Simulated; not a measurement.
Someone meant to run PBE0/6-31G on C4H8O2S, triplet, at the geometry of the source list (a higher spin typed on purpose: for a closed-shell molecule this is an excited state).

The input:
Input:
```yaml
crystal:
  atoms:
    - {symbol: O, position_ang: [2.15370000, 1.24870000, -0.46550000]}
    - {symbol: S, position_ang: [1.15940000, 0.77730000, 0.45840000]}
    - {symbol: O, position_ang: [1.34220000, 1.09490000, 1.84770000]}
    - {symbol: C, position_ang: [-0.51370000, 1.29520000, -0.08850000]}
    - {symbol: C, position_ang: [-1.04900000, 0.04500000, -0.74980000]}
    - {symbol: C, position_ang: [-0.58920000, -1.14330000, 0.10210000]}
    - {symbol: C, position_ang: [0.91180000, -1.02840000, 0.24590000]}
    - {symbol: H, position_ang: [-1.06620000, 1.57120000, 0.80460000]}
    - {symbol: H, position_ang: [-0.40910000, 2.14240000, -0.75690000]}
    - {symbol: H, position_ang: [-2.13640000, 0.06560000, -0.83280000]}
    - {symbol: H, position_ang: [-0.62890000, -0.04640000, -1.75360000]}
    - {symbol: H, position_ang: [-0.87980000, -2.08770000, -0.35970000]}
    - {symbol: H, position_ang: [-1.05670000, -1.08360000, 1.08710000]}
    - {symbol: H, position_ang: [1.31570000, -1.53460000, 1.11530000]}
    - {symbol: H, position_ang: [1.44640000, -1.31630000, -0.65430000]}
basis:
  gaussian:
    orbitals: 6-31G
hamiltonian:
  xc: pbe0
magnetization: {spin_polarized: true, initial_magnetization: 2}
```

It wrote (shortened):

```
Error: YAML parse error: error: line 2 column 3: crystal: missing field `lattice` (a structure is typed as `lattice` and `atoms`, a molecule's as `atoms` in Å alone, or read from a run's directory, `checkpoint`)
 --> <input>:2:3
  |
1 | crystal:
2 |   atoms:
  |   ^ crystal: missing field `lattice` (a structure is typed as `lattice` and `atoms`, a molecule's as `atoms` in Å alone, or read from a run's directory, `checkpoint`)
3 |     - {symbol: O, position_ang: [2.15370000, 1.24870000, -0.4655000…
4 |     - {symbol: S, position_ang: [1.15940000, 0.77730000, 0.45840000…
  |
```

Question: Find the mistake and give the fix.

Answer: periodic was left out. The program stops before any SCF cycle: `Error: YAML parse error: error: line 2 column 3: crystal: missing field 'lattice' (a structure is typed as 'lattice' and 'atoms', a molecule's as 'atoms' in Å alone, or read from a run's directory, 'checkpoint')`. Mend: periodic: [false, false, false].
```diff
 crystal:
+  periodic: [false, false, false]
   atoms:
```
The mended run converges to -704.75304 Eh.
